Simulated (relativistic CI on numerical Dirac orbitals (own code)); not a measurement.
**Inner-shell lines of Fm⁹⁶⁺**

Computed by Dirac-Coulomb-Breit CI, KLI orbitals optimised for each configuration, QED by a radiative potential, unscaled Slater integrals (own radial code, finite nucleus).

Configurations in the expansion: 1s2 2s2, 1s 2s2 2p, 1s 2s2 3p, 1s2 2s 2p, 1s 2s 2p2, 1s 2s 2p 3p. Levels of other configurations are missing.

The table holds the strongest lines. The upper levels have an inner-shell vacancy. Auger decay, open to those above the ionisation limit, is not computed, and radiative decays to configurations outside the model are missing too. Absolute energies can be off by a few tenths of a per cent, so close lines can change order. LS names give the leading component, which can be well under half, for lower levels too. Brackets number the levels in order of energy.

```
   λ (Å)                 Upper                Lower   A (s⁻¹)  gA (s⁻¹)
0.106452    1s 2s 2p2 5P_1 [8]  1s2 2s 2p 3P°_1 [3]  4.19e+16  1.26e+17
0.106374   1s 2s 2p2 3D_3 [11]  1s2 2s 2p 3P°_2 [4]  4.21e+16  2.95e+17
0.106356   1s 2s 2p2 3D_2 [15]  1s2 2s 2p 1P°_1 [5]  2.76e+16  1.38e+17
0.106348   1s 2s2 2p 3P°_1 [6]     1s2 2s2 1S_0 [1]  4.29e+16  1.29e+17
0.106347   1s 2s 2p2 5P_2 [12]  1s2 2s 2p 3P°_2 [4]  3.02e+16  1.51e+17
0.106291   1s 2s 2p2 3D_1 [17]  1s2 2s 2p 1P°_1 [5]  2.84e+16  8.52e+16
0.106259   1s 2s 2p2 5P_1 [14]  1s2 2s 2p 3P°_2 [4]  2.57e+16  7.72e+16
0.106092   1s 2s 2p2 1D_2 [18]  1s2 2s 2p 1P°_1 [5]  1.33e+16  6.64e+16
0.100875   1s 2s 2p2 5P_1 [14]  1s2 2s 2p 3P°_1 [3]  3.58e+16  1.07e+17
0.100848   1s 2s 2p2 3D_2 [15]  1s2 2s 2p 3P°_1 [3]  3.29e+16  1.65e+17
0.100842   1s 2s 2p2 5P_1 [14]  1s2 2s 2p 3P°_0 [2]  2.35e+16  7.05e+16
0.100818   1s 2s 2p2 3P_0 [16]  1s2 2s 2p 3P°_1 [3]  6.69e+16  6.69e+16
0.100759   1s 2s 2p2 5P_3 [20]  1s2 2s 2p 3P°_2 [4]  1.76e+16  1.23e+17
0.100756   1s 2s 2p2 3D_1 [17]  1s2 2s 2p 3P°_0 [2]  4.31e+16  1.29e+17
0.100671  1s 2s2 2p 1P°_1 [13]     1s2 2s2 1S_0 [1]  6.79e+16  2.04e+17
 0.10066   1s 2s 2p2 1P_1 [23]  1s2 2s 2p 1P°_1 [5]  8.57e+16  2.57e+17
0.100637   1s 2s 2p2 3P_2 [21]  1s2 2s 2p 3P°_2 [4]  7.92e+16  3.96e+17
0.100611   1s 2s 2p2 1D_2 [18]  1s2 2s 2p 3P°_1 [3]  2.51e+16  1.26e+17
0.100589   1s 2s 2p2 3S_1 [22]  1s2 2s 2p 3P°_2 [4]  4.24e+16  1.27e+17
0.100518   1s 2s 2p2 3P_2 [24]  1s2 2s 2p 1P°_1 [5]  2.31e+16  1.15e+17
```

The calculation behind this needed 0.25 s of wall time on one thread (processor not recorded).
